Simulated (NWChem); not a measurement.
```csv
,SMILES,formula,geometry optimised at
A,[SeH][InH2],InH3Se,PBE-D3(BJ)/def2-SVP
B,C[Se][SiH3],CH6SeSi,PBE0/def2-SVP
C,OB(Cl)I,BHOICl,PBE0/def2-SVP
D,[SH][Zn][SeH],ZnH2SeS,PBE0/def2-SVP
```

### Question
Rank by vertical ionisation energy (ΔSCF), lowest first, as NWChem gives it at LRC-wPBEh/def2-SVP; def2 core potentials past Kr. Flexible species stand in one conformer each, which need not be the lowest.

### Answer
B (8.79 eV), A (9.14 eV), D (9.71 eV), C (9.97 eV)
